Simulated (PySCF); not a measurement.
Isomers of C5H12N2Si2, mass 156.054 u with the commonest isotopes. Method: PBE0/pcSseg-1 in PySCF (dipole) on a GFN2-xTB geometry, gas phase. One conformer each, none proved a minimum here; rigid rotors.

Question: Order these by rotational constant A, largest first.
A. `[CH:1]#[C:2][SiH2:3][N:4]([CH2:5][CH3:6])[SiH2:7][N:8]=[CH2:9]` with C2–Si3–N4–C5 38°, Si3–N4–C5–C6 78°, Si3–N4–Si7–N8 168°, N4–Si7–N8–C9 -124°
B. `[CH3:1][SiH:2]([CH3:3])[n:4]1[cH:5][cH:6][c:7]([SiH3:8])[n:9]1` with C1–Si2–N4–C5 -49°
C. `[CH2:1]=[CH:2][CH2:3][Si@@H:4]([CH2:5][C:6]#[N:7])[SiH2:8][NH2:9]` with C1–C2–C3–Si4 -102°, C2–C3–Si4–C5 59°, C3–Si4–C5–C6 70°, C3–Si4–Si8–N9 -121°, Si4–Si8–N9–H 51° and -171°

Answer: B (2471 MHz), A (2025 MHz), C (1594 MHz).

Question: Order these by dipole moment, smallest first.
A. `[CH3:1][SiH:2]([CH3:3])[n:4]1[cH:5][cH:6][c:7]([SiH3:8])[n:9]1` with C1–Si2–N4–C5 -49°
B. `[CH:1]#[C:2][SiH2:3][N:4]([CH2:5][CH3:6])[SiH2:7][N:8]=[CH2:9]` with C2–Si3–N4–C5 38°, Si3–N4–C5–C6 78°, Si3–N4–Si7–N8 168°, N4–Si7–N8–C9 -124°
C. `[CH2:1]=[CH:2][CH2:3][Si@@H:4]([CH2:5][C:6]#[N:7])[SiH2:8][NH2:9]` with C1–C2–C3–Si4 -102°, C2–C3–Si4–C5 59°, C3–Si4–C5–C6 70°, C3–Si4–Si8–N9 -121°, Si4–Si8–N9–H 51° and -171°
D. `[CH:1]#[C:2][CH2:3][N:4]([SiH2:5][CH3:6])[SiH2:7][N:8]=[CH2:9]` with C2–C3–N4–Si5 84°, C3–N4–Si5–C6 178°, C3–N4–Si7–N8 -151°, N4–Si7–N8–C9 -140°

Answer: B (1.40 D), D (1.73 D), A (2.55 D), C (2.75 D).

Question: Order these by rotational constant C, largest first.
A. `[CH:1]#[C:2][CH2:3][N:4]([SiH2:5][CH3:6])[SiH2:7][N:8]=[CH2:9]` with C2–C3–N4–Si5 84°, C3–N4–Si5–C6 178°, C3–N4–Si7–N8 -151°, N4–Si7–N8–C9 -140°
B. `[CH:1]#[C:2][SiH2:3][N:4]([CH2:5][CH3:6])[SiH2:7][N:8]=[CH2:9]` with C2–Si3–N4–C5 38°, Si3–N4–C5–C6 78°, Si3–N4–Si7–N8 168°, N4–Si7–N8–C9 -124°
C. `[CH2:1]=[CH:2][CH2:3][Si@@H:4]([CH2:5][C:6]#[N:7])[SiH2:8][NH2:9]` with C1–C2–C3–Si4 -102°, C2–C3–Si4–C5 59°, C3–Si4–C5–C6 70°, C3–Si4–Si8–N9 -121°, Si4–Si8–N9–H 51° and -171°
D. `[CH3:1][SiH:2]([CH3:3])[n:4]1[cH:5][cH:6][c:7]([SiH3:8])[n:9]1` with C1–Si2–N4–C5 -49°

Answer: A (616.6 MHz), C (598.8 MHz), B (583.4 MHz), D (528.9 MHz).

```csv
SMILES,point group,Ia (u·Å²),Ib (u·Å²),Ic (u·Å²),κ,μa (D),μb (D),μc (D)
C=CC[Si@@H](CC#N)[SiH2]N,C1,316.98,649.09,843.97,-0.64,0.13,2.21,1.63
C#C[SiH2]N(CC)[SiH2]N=C,C1,249.61,801.80,866.26,-0.93,0.75,0.03,1.18
C[SiH](C)n1ccc([SiH3])n1,C1,204.50,804.84,955.60,-0.90,2.25,1.18,0.28
C#CCN([SiH2]C)[SiH2]N=C,C1,313.01,610.71,819.61,-0.58,1.21,0.42,1.16
```

Cost: 4 timed runs behind this (PBE0/pcSseg-1 NMR shielding; inputs of 21 atoms) took 40 s to 1.9 min of wall time each, on one thread of Arm Neoverse N1 or Arm Neoverse V2. The hosts were shared with other jobs, which can slow a run.
